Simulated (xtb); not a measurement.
xtb input (GFN1-xTB):

```bash
xtb mol.xyz --gfn 1 --sp --chrg 0 --uhf 2
```
mol.xyz:
```
3

Be    -0.40049805    -0.18242811     0.08419416
H      1.01339414     0.07642723     0.21699993
H      0.58859805     0.65328523    -0.55377658
```

End of the output:

```
         :::::::::::::::::::::::::::::::::::::::::::::::::::::
         ::                     SUMMARY                     ::
         :::::::::::::::::::::::::::::::::::::::::::::::::::::
         :: total energy              -1.649617348821 Eh    ::
         :: gradient norm              0.068495586077 Eh/a0 ::
         :: HOMO-LUMO gap              2.257819686616 eV    ::
         ::.................................................::
         :: SCC energy                -1.657248485823 Eh    ::
         :: -> electrostatic           0.000859221107 Eh    ::
         :: repulsion energy           0.007846310579 Eh    ::
         :: dispersion energy         -0.000215173576 Eh    ::
         :: halogen bond corr.         0.000000000000 Eh    ::
         :: add. restraining           0.000000000000 Eh    ::
         :: total charge               0.000000000000 e     ::
         :::::::::::::::::::::::::::::::::::::::::::::::::::::

           -------------------------------------------------
          |                Property Printout                |
           -------------------------------------------------

    * Orbital Energies and Occupations

         #    Occupation            Energy/Eh            Energy/eV
      -------------------------------------------------------------
         1        2.0000           -0.5109222             -13.9029
         2        1.0000           -0.2956528              -8.0451
         3        1.0000           -0.2799031              -7.6166 (HOMO)
         4                         -0.1969298              -5.3587 (LUMO)
         5                         -0.0445841              -1.2132
         6                         -0.0402924              -1.0964
         7                          0.1293002               3.5184
         8                          0.4048062              11.0153
      -------------------------------------------------------------
                  HL-Gap            0.0829733 Eh            2.2578 eV
             Fermi-level           -0.3208520 Eh           -8.7308 eV

  Mulliken/CM5 charges         n(s)   n(p)   n(d)
     1Be    0.03199  0.07181   0.867  1.101  0.000
     2H    -0.01600 -0.03591   1.016  0.000  0.000
     3H    -0.01600 -0.03591   1.016  0.000  0.000

Wiberg/Mayer (AO) data.
largest (>0.10) Wiberg bond orders for each atom

 ---------------------------------------------------------------------------
     #   Z sym  total        # sym  WBO       # sym  WBO       # sym  WBO
 ---------------------------------------------------------------------------
     1   4 Be   1.188 --     3 H    0.594     2 H    0.594
     2   1 H    1.019 --     1 Be   0.594     3 H    0.425
     3   1 H    1.019 --     1 Be   0.594     2 H    0.425
 ---------------------------------------------------------------------------
Note: The following floating-point exceptions are signalling: IEEE_DENORMAL
normal termination of xtb

Topologies differ in total number of bonds
Writing topology from bond orders to xtbtopo.mol

 dipole moment from electron density (au)
     X       Y       Z
   0.3587   0.1634  -0.0754  total (Debye):    1.020

           -------------------------------------------------
          | TOTAL ENERGY               -1.649617348821 Eh   |
          | GRADIENT NORM               0.068495586077 Eh/α |
          | HOMO-LUMO GAP               2.257819686616 eV   |
           -------------------------------------------------

------------------------------------------------------------------------
------------------------------------------------------------------------
 total:
 SCF:
```
